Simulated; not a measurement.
Reactions of `OCCCS`.

Gas-phase electronic energies from the program, PBE0-D4/def2-TZVP geometries. CBS: MP2 limit from def2 TZ/QZ plus the TZ coupled-cluster correction, frozen cores. This one scheme is used for every species. Functionals use def2-TZVPP. B3LYP here is the variant with VWN-RPA as its local correlation; programs differ in this. Each species was taken in one conformer, which may not be the lowest.

```csv
reaction,r2SCAN-D4 (eV),B2PLYP (eV),MP2/CBS(def2) (eV),B3LYP-D4 (eV)
`OCCCS` + `C=N` → `C=NCS` + `CCO`,0.07,0.07,0.12,0.05
`OCCCS` + `C#CO` → `C#COCCS` + CH₃OH,0.37,0.36,0.43,0.33
`OCCCS` + H–F → `FCCCS` + H₂O,-0.16,-0.13,-0.06,-0.16
`OCCCS` + `CCO` → `CC(O)CCO` + CH₃SH,-0.26,-0.22,-0.24,-0.23
`OCCCS` + `CCCCCCC` → `CCCCCCCCCCO` + H₂S,-0.03,0.04,-0.07,-0.03
`OCCCS` + BH₃ → `BCCO` + CH₃SH,-0.54,-0.49,-0.43,-0.49
`OCCCS` + `O[SiH3]` → `OCO[SiH3]` + `CCS`,0.16,0.17,0.29,0.14
`OCCCS` + `O=CO` → `O=COCS` + `CCO`,0.39,0.39,0.50,0.37
`OCCCS` + `NC=C=O` → `O=C=CNCO` + `CCS`,0.14,0.14,0.18,0.13
`OCCCS` + H₂ → `CCCO` + H₂S,-0.73,-0.79,-0.67,-0.75
```

**Question.** Give the CCSD(T)/CBS values in the same order. (Estimate.)

**Answer.** Computed: 0.14, 0.41, -0.09, -0.24, -0.08, -0.44, 0.25, 0.45, 0.18, -0.73 eV.

Largest T1 diagnostic: 0.016, for `O=CO`.

Wall-clock times of runs on species here: PBE0-D4/def2-TZVP vibrational analysis (20 runs), 0.15 s to 3 min each. They ran on 2 to 4 threads of various AMD EPYC, Arm Neoverse and Intel Xeon processors (where recorded). Some shared hosts; development build.
